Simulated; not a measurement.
Effect of the nuclear size on neutral californium, [Rn] 5f10 7s2. All-electron calculation, Dirac Kohn-Sham, exchange-only LDA, spin-unpolarised, spherical densities, finite nucleus; open shells are shared between the two j in proportion to 2j + 1; Fermi nuclear charge, rms radius 5.84 fm. Program: a radial shooting solver on a logarithmic mesh with Libxc functionals. The rms radius is varied about that value; shifts are against it.

[
 {"rms radius (fm)": "5.1014", "total energy shift (eV)": "-155", "density at nucleus (e/bohr^3)": "1.119e+07", "1s1/2 shift (meV)": "-58900", "2s1/2 shift (meV)": "-10600", "6s1/2 shift (meV)": "-35.1", "7s1/2 shift (meV)": "-1.48", "5f7/2 shift (meV)": "4.85", "7p1/2 (empty) shift (meV)": "0.908"},
 {"rms radius (fm)": "5.3936", "total energy shift (eV)": "-95.0", "density at nucleus (e/bohr^3)": "1.078e+07", "1s1/2 shift (meV)": "-36100", "2s1/2 shift (meV)": "-6490", "6s1/2 shift (meV)": "-21.4", "7s1/2 shift (meV)": "-0.903", "5f7/2 shift (meV)": "2.97", "7p1/2 (empty) shift (meV)": "0.555"},
 {"rms radius (fm)": "5.8435", "total energy shift (eV)": "0", "density at nucleus (e/bohr^3)": "1.023e+07", "1s1/2 shift (meV)": "0.000", "2s1/2 shift (meV)": "0.000", "6s1/2 shift (meV)": "0.000", "7s1/2 shift (meV)": "0.000", "5f7/2 shift (meV)": "0.000", "7p1/2 (empty) shift (meV)": "0.000"},
 {"rms radius (fm)": "6.1883", "total energy shift (eV)": "74.6", "density at nucleus (e/bohr^3)": "9.851e+06", "1s1/2 shift (meV)": "28300", "2s1/2 shift (meV)": "5090", "6s1/2 shift (meV)": "16.8", "7s1/2 shift (meV)": "0.708", "5f7/2 shift (meV)": "-2.33", "7p1/2 (empty) shift (meV)": "-0.436"},
 {"rms radius (fm)": "6.9187", "total energy shift (eV)": "237", "density at nucleus (e/bohr^3)": "9.151e+06", "1s1/2 shift (meV)": "90100", "2s1/2 shift (meV)": "16200", "6s1/2 shift (meV)": "53.5", "7s1/2 shift (meV)": "2.25", "5f7/2 shift (meV)": "-7.41", "7p1/2 (empty) shift (meV)": "-1.38"}
]

Slopes of the eigenvalues against <r^2> in GHz/fm^2, as finite differences over the two radii next to the reference (eigenvalue slopes, not the field-shift constants of lines): 1s1/2 1690000, 2s1/2 304000, 6s1/2 1010, 7s1/2 42.3, 5f7/2 -139, 7p1/2 (empty) -26.0.

Run times: 5 timed runs behind this needed 0.31 to 0.33 s of wall time each (median 0.32 s), on one thread (processor not recorded).
